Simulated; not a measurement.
Born–Oppenheimer molecular dynamics of ClF2HSi (5 atoms, charge 0, multiplicity 1). It goes on from the last frame of an earlier run, with new velocities.

Computed with an electronic-structure code, RKS r2SCAN-D4/6-31G.

```
ensemble        : NVT, Langevin thermostat
time step       : 2.5 fs
steps asked     : 40
set temperature : 700 K
friction        : 0.05 /fs
seed            : 683157
```

First frame:

```xyz
5
Properties=species:S:1:pos:R:3
Si -0.077 0.055 0.037
Cl 0.045 0.003 2.141
F 1.425 -0.107 -0.490
H -0.628 1.106 -0.833
F -0.629 -1.303 -0.576
```

What does the run give?

The run went to its last step.

```yaml
steps_done: 40
time_covered: 100 fs
mean_temperature_over_the_second_half: 603 K
spread_of_the_potential_energy_over_the_second_half: 13.9 meV per atom
mean_potential_energy_of_the_second_half_above_the_start: -70.3 meV per atom
```

The mean temperature of the second half is 14 % below the set value. A step of 2.5 fs is long for free X–H stretches (periods near 10 fs) and can bias their spread and the temperature. A run of 0.1 ps of so small a system gives no equilibrium averages. Limits of this set-up: no polarisation functions.

What happens to the structure?

The same pairs are bonded in the first frame and the last. Pairs count as bonded within 1.25 times the sum of covalent radii (0.12 Å more for H–H). Another seed would give other details.

How do temperature and energy run in time?


```csv
time (fs),T (K),potential energy less start (eV)
0,560,0.000
7.5,1196,-0.143
15,1041,-0.365
22.5,679,0.106
30,618,0.064
37.5,966,-0.065
45,1065,-0.257
52.5,551,-0.282
60,558,-0.278
67.5,580,-0.402
75,560,-0.451
82.5,462,-0.299
90,1145,-0.406
97.5,605,-0.351
```

Time of the run: 94 s on 1 thread of Arm Neoverse V2 (shared host), peak memory 0.1 GiB.
